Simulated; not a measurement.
Reactions of `C=NBC`.

Gas-phase electronic energies from the program, PBE0-D4/def2-TZVP geometries. CBS: MP2 limit from def2 TZ/QZ plus the TZ coupled-cluster correction, frozen cores. This one scheme is used for every species. For Se outer-core shells are correlated without core-valence functions, which leaves a few kJ/mol of doubt a bond. Scalar relativity is left out up to krypton. One conformer a species, not always the lowest.

Order these by ΔE at CCSD(T)/CBS, lowest first. (An estimate is asked.)
A. `C=NBC` → `CN1BC1`
B. `C=NBC` + `FBN([SiH3])[SiH3]` → `C=NBF` + `CBN([SiH3])[SiH3]`
C. `C=NBC` + `NB(F)[SeH]` → `C=NB[SeH]` + `CB(N)F`
D. `C=NBC` + `C#CN[SiH3]` → `C=NB[SiH3]` + `C#CNC`
E. `C=NBC` + H₂ → `BC` + `C=N`
F. `C=NBC` + `CB[SiH2]S` → `CB[SiH2]SC` + `BN=C`
G. `C=NBC` + CH₃NH₂ → `CBNC` + `C=N`
H. `C=NBC` + `NCF` → `CBNCF` + `C=N`

G (-41.9 kJ/mol), H (-25.5 kJ/mol), C (-16.3 kJ/mol), B (+29.8 kJ/mol), F (+53.5 kJ/mol), E (+93.5 kJ/mol), A (+108.7 kJ/mol), D (+126.8 kJ/mol).

Largest T1 diagnostic: 0.017, for `C=NB[SiH3]`.

Wall-clock times of runs on species here: PBE0-D4/def2-TZVP vibrational analysis (20 runs), 0.15 s to 4.3 min each. They ran on 2 to 4 threads of various AMD EPYC, Arm Neoverse and Intel Xeon processors (where recorded), plus one NVIDIA H100 GPU for one of the runs. Some shared hosts and GPUs; development build.
